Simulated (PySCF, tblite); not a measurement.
Isomers of C4H10NPSi, one GFN2-xTB conformer each. Single-point energies are computed at PBE0/pcSseg-1 (PySCF, gas phase, no added dispersion term), electronic only.

```csv
SMILES,GFN2-xTB relative energy (kcal/mol)
C=CC(=C)[Si@@H](N)P,20.6
C=CC/C=N/[SiH2]P,9.2
P[SiH2]/N=C/C1CC1,0.0
C[Si@@H](P)C#CCN,41.4
```

Conformers: `[CH2:1]=[CH:2][C:3](=[CH2:4])[Si@@H:5]([NH2:6])[PH2:7]` with C1–C2–C3–C4 -174°, C2–C3–Si5–N6 64°, C3–Si5–N6–H 165° and -51°, C3–Si5–P7–H -80° and -172°; `[CH2:1]=[CH:2][CH2:3]/[CH:4]=[N:5]/[SiH2:6][PH2:7]` with C1–C2–C3–C4 -22°, C2–C3–C4–N5 120°, C4–N5–Si6–P7 103°, N5–Si6–P7–H 156° and 63°; `[PH2:1][SiH2:2]/[N:3]=[CH:4]/[CH:5]1[CH2:6][CH2:7]1` with H–P1–Si2–N3 66° and 159°, P1–Si2–N3–C4 108°, N3–C4–C5–C6 -146°; `[CH3:1][Si@@H:2]([PH2:3])[C:4]#[C:5][CH2:6][NH2:7]` with C1–Si2–P3–H 168° and 76°, C5–C6–N7–H 58° and -60°.

Task: What does PBE0/pcSseg-1 give for the same structures?

Result: 
```json
{"SMILES": "C=CC(=C)[Si@@H](N)P", "PBE0/pcSseg-1 E (Eh)": "-843.46550", "PBE0/pcSseg-1 (kcal/mol)": "0.0", "GFN2-xTB (kcal/mol)": "20.6", "point group": "C1"}
{"SMILES": "P[SiH2]/N=C/C1CC1", "PBE0/pcSseg-1 E (Eh)": "-843.44797", "PBE0/pcSseg-1 (kcal/mol)": "11.0", "GFN2-xTB (kcal/mol)": "0.0", "point group": "C1"}
{"SMILES": "C=CC/C=N/[SiH2]P", "PBE0/pcSseg-1 E (Eh)": "-843.44384", "PBE0/pcSseg-1 (kcal/mol)": "13.6", "GFN2-xTB (kcal/mol)": "9.2", "point group": "C1"}
{"SMILES": "C[Si@@H](P)C#CCN", "PBE0/pcSseg-1 E (Eh)": "-843.43560", "PBE0/pcSseg-1 (kcal/mol)": "18.8", "GFN2-xTB (kcal/mol)": "41.4", "point group": "C1"}
```

GFN2-xTB puts P[SiH2]/N=C/C1CC1 lowest instead; measured from each level's own lowest isomer, the values differ by up to 22.6 kcal/mol (C[Si@@H](P)C#CCN: 41.4 against 18.8). As drawn, the lowest has a C=C bond outside aromatic rings, which the highest lacks; the highest has a C≡C bond, which the lowest lacks.

Task: Which frontier levels, dipoles and rotational constants go with these structures?

Result: 
```json
{"SMILES": "C=CC(=C)[Si@@H](N)P", "HOMO (eV, PBE0/pcSseg-1)": "-7.00", "LUMO (eV)": "-1.01", "dipole (D)": "2.08", "A, B, C (MHz)": "2837, 1153, 899.1"}
{"SMILES": "P[SiH2]/N=C/C1CC1", "HOMO (eV, PBE0/pcSseg-1)": "-6.96", "LUMO (eV)": "-0.69", "dipole (D)": "2.22", "A, B, C (MHz)": "4829, 645.6, 593.9"}
{"SMILES": "C=CC/C=N/[SiH2]P", "HOMO (eV, PBE0/pcSseg-1)": "-7.01", "LUMO (eV)": "-0.82", "dipole (D)": "1.57", "A, B, C (MHz)": "3028, 811.5, 674.3"}
{"SMILES": "C[Si@@H](P)C#CCN", "HOMO (eV, PBE0/pcSseg-1)": "-7.04", "LUMO (eV)": "-0.09", "dipole (D)": "0.72", "A, B, C (MHz)": "2715, 720.3, 603.6"}
```

Task: What happens when harmonic zero-point energies from GFN2-xTB frequencies are added?

Result: 
| SMILES | ZPE (kcal/mol) | electronic (kcal/mol) | with ZPE (kcal/mol) |
| --- | --- | --- | --- |
| C=CC(=C)[Si@@H](N)P | 78.4 | 0.0 | 0.0 |
| P[SiH2]/N=C/C1CC1 | 78.7 | 11.0 | 11.3 |
| C=CC/C=N/[SiH2]P | 77.4 | 13.6 | 12.6 |
| C[Si@@H](P)C#CCN | 79.0 | 18.8 | 19.3 |

The zero-point energies span 1.6 kcal/mol. The order is unchanged.

Wall-clock times with 17 atoms in the input: PBE0/pcSseg-1 NMR shielding in PySCF (4 runs), 34 to 53 s each. They ran on one thread of Arm Neoverse N1 or Arm Neoverse V1. Each time covers all that its run computed. The hosts were shared with other jobs.
